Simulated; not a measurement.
Born–Oppenheimer molecular dynamics of FH9O3Si3 (16 atoms, charge 0, multiplicity 1). It starts at the highest image of a converged band. Of that band: Neighbouring images differ by up to 3.6 eV, so the band resolves the path poorly. A vibrational analysis at the climbing image gives one clearly imaginary mode, 1638i cm⁻¹: a first-order saddle point.

Computed with RHF/6-31G*.

* ensemble: NVE (velocity Verlet)
* time step: 0.5 fs
* steps asked: 200
* starting velocities drawn for: 100 K
* seed: 7365

First frame:

```xyz
16
Properties=species:S:1:pos:R:3
Si 0.209 0.201 0.285
H 0.072 0.182 1.966
O 1.528 -0.192 -0.545
Si 2.239 -1.458 -1.322
H 1.380 -1.948 -2.413
H 3.510 -0.977 -1.883
H 2.509 -2.554 -0.376
O -0.865 1.225 -0.346
Si -2.302 1.267 -1.145
H -3.353 0.660 -0.305
H -2.641 2.672 -1.409
H -2.215 0.527 -2.414
O -0.538 -1.279 0.307
H -1.268 -1.417 0.893
F 1.145 1.626 1.065
H 0.625 0.984 1.868
```

Q: What does the run give?

A: The run went to its last step.

* steps done: 200
* time covered: 100 fs
* mean temperature over the second half: 1517 K
* spread of the potential energy over the second half: 8.2 meV per atom
* mean potential energy of the second half above the start: -160.2 meV per atom

The conserved energy stayed within 0.071 meV per atom of its start (net change 0.063 meV per atom), so the integration is sound. The kinetic energy rose, since the run started high on the potential surface and went downhill. It ends in pieces (FH7O3Si3 + H2), so much of that is their flight and rotation, not heat. A run of 0.1 ps of so small a system gives no equilibrium averages. The orbitals stay closed-shell, which can raise the energy where a bond breaks towards radicals; this wasn't checked here.

Q: What happens to the structure?

A: Between its relaxed ends the band would form Si1–F15, H2–H16 and break Si1–H2, F15–H16. These pairs go: Si1–F15 1.87 → 1.45 Å, H2–H16 0.98 → 0.76 Å, Si1–H2 1.69 → 11.58 Å, F15–H16 1.15 → 11.49 Å. In the last frame they stand as after the step (other bonds may differ from the relaxed reactants and products). It ends as FH7O3Si3 + H2. Pairs count as bonded within 1.25 times the sum of covalent radii (0.12 Å more for H–H). Another seed would give other details.

Q: How do temperature and energy run in time?

A: 
```tsv
time (fs)	T (K)	potential energy less start (eV)	conserved less start (meV/atom)
0	100	0.000	0.00
5	65	0.063	0.04
10	190	-0.161	0.06
15	668	-1.028	0.02
20	1147	-1.895	-0.05
25	1377	-2.311	0.00
30	1441	-2.426	0.03
35	1648	-2.802	-0.02
40	1663	-2.828	0.01
45	1675	-2.851	-0.03
50	1636	-2.779	0.04
55	1654	-2.813	-0.02
60	1538	-2.603	-0.02
65	1436	-2.417	0.02
70	1509	-2.550	-0.01
75	1539	-2.604	0.02
80	1515	-2.561	-0.01
85	1453	-2.448	-0.01
90	1466	-2.472	0.03
95	1561	-2.645	-0.05
100	1340	-2.242	0.06
```

Run time: 9.4 min on 4 threads of Arm Neoverse N1, with other jobs on the host, peak memory 0.36 GiB.
